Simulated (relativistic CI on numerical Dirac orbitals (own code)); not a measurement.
**Level scheme of Bk⁹³⁺**

These numbers are calculated, not measured: Dirac-Coulomb-Breit CI, orbitals from a KLI potential per configuration, model QED (radiative potential, 1s self-energy scaled to tabulated hydrogen-like ionisation energies), unscaled Slater integrals (own radial code, finite nucleus).

Configuration list (outside the closed core 1s2): 2s², 2s2p, 2p², 2p3s, 2p3p, 2s3s, 2s3p, 2s3d, 2s4s, 2s4p, 2s4d, 2s4f, 3s², 3s3p, 3p². Levels of other configurations are missing.

```csv
No.,Configuration,Term,J,E (Ry),%,Next component (%),Lifetime (s)
1,2s²,¹S,0,0.00,99,1 2p² ³P,
2,2s2p,³P°,0,21.24,100,,
3,2s2p,³P°,1,24.27,68,32 ¹P°,9.04e-11
4,2p²,³P,0,57.85,66,32 ¹S,6.71e-12
5,2s2p,³P°,2,415.76,100,,1.51e-12
6,2s2p,¹P°,1,425.54,68,32 ³P°,4.59e-15
7,2p²,³P,1,447.27,100,,6.06e-15
8,2p²,¹D,2,448.37,66,34 ³P,6.31e-15
9,2p²,³P,2,843.83,66,34 ¹D,3.11e-15
10,2p²,¹S,0,851.16,67,33 ³P,2.93e-15
11,2s3s,³S,1,1562.32,100,,7.39e-16
12,2s3s,¹S,0,1566.58,99,,8.85e-16
13,2s3p,³P°,1,1571.50,66,33 ¹P°,5.52e-16
14,2s3p,³P°,0,1571.79,100,,5.93e-14
15,2p3s,³P°,0,1587.70,100,,9.64e-16
16,2p3s,³P°,1,1587.93,66,33 ¹P°,8.23e-16
17,2p3p,³D,1,1592.89,74,22 ¹P,3.54e-16
18,2p3p,³P,0,1599.78,67,33 ¹S,3.48e-16
19,2s3p,³P°,2,1688.86,100,,2.17e-14
20,2s3p,¹P°,1,1689.63,67,33 ³P°,5.94e-16
21,2s3d,³D,1,1692.03,100,,1.66e-16
22,2s3d,³D,2,1692.35,63,36 ¹D,1.58e-16
23,2p3p,³D,2,1712.77,50,32 ¹D,8.71e-16
24,2p3p,³P,1,1713.00,49,30 ³S,8.25e-16
25,2s3d,³D,3,1719.91,100,,1.97e-16
26,2s3d,¹D,2,1721.71,62,36 ³D,1.97e-16
27,2p3s,³P°,2,1986.33,100,,1.05e-15
28,2p3s,¹P°,1,1987.38,67,33 ³P°,6.09e-16
29,2p3p,³D,2,1994.24,49,33 ¹D,3.47e-16
30,2p3p,³P,1,1994.28,51,29 ³S,3.47e-16
```

Energies count from the lowest computed level; ° marks odd parity; lifetimes are radiative, by E1, M1, E2, M2, E3 decay to levels of this space only; some are left blank where a channel outside the calculation adds to the decay or the decay crosses a small, uncertain gap.

The mean weight of the leading LS term, summed over parents, in these 30 levels is 78 %, and that of the leading jj configuration (from the same eigenvectors) 100 %, so jj coupling describes them better and the LS labels are nominal.

At this charge energies of transitions that change n are usually good to better than 1 %, and those within a shell (Δn = 0) to a few per cent.

LS names give the leading component of a level, which can be under half, so a name can repeat, a term be missing and a line seem to break the LS rules.

The calculation behind this took 0.63 s on one thread (processor not recorded).
